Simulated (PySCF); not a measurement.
# Substituent effects on chemical shifts

Parent skeleton `[CH3:1][SiH2:2][N:3]=[C:4]([CH3:5])[C:6]#[N:7]`; one hydrogen on atom 1 is replaced by X. Hydrogens on one atom are averaged.

[PySCF 2.14: shieldings: GIAO PBE0/pcSseg-1; geometry: GFN2-xTB; one averaged value for each set of equivalent atoms; single conformer; isolated molecule; no relativistic terms]

δ = σ(ref) − σ, references computed at the same level: TMS for 13C and 29Si and 1H; NH3 for 15N.

Parent (X = H): C1 -3.6, Si2 -37.6, N3 430.0, C4 156.3, C5 35.5, C6 115.3, N7 309.5, H(C1) 0.38, H(Si2) 5.23 ppm. Effects are Δδ = δ(X) − δ(H), positive for deshielding.

(1) Order these by the shift of C4, most shielded first.
A. X = COOH
B. X = CH2OCH3
C. X = NHCHO
D. X = CH2CN

(2) Order these by the shift of C6, most shielded first.
A. X = CH2CN
B. X = CH2OCH3
C. X = NHCHO

(3) Order these by the shift of H(C1), most shielded first.
A. X = propynyl
B. X = CH2CN
C. X = NHCHO
D. X = COOH
E. X = CH2OCH3

Answers

(1) C (-7.1 ppm), A (+2.1 ppm), B (+3.8 ppm), D (+8.5 ppm).

(2) C (-0.6 ppm), A (+1.3 ppm), B (+5.3 ppm).

(3) B (+0.69 ppm), E (+0.82 ppm), A (+1.71 ppm), D (+2.05 ppm), C (+2.20 ppm).

Experimental scales use liquid or dissolved standards, which lie at an offset from isolated NH3 (liquid NH3: subtract about 20 ppm). Unscaled 15N shifts of sp2 nitrogen come out 20 to 40 ppm too high even then.

Run times: 6 timed runs behind this (PBE0/pcSseg-1 NMR shielding; inputs of 15 to 22 atoms) needed 20 to 54 s of wall time each (median 43 s), on one thread of Arm Neoverse V1 or Intel Xeon 6975P-C. The hosts were shared with other jobs.
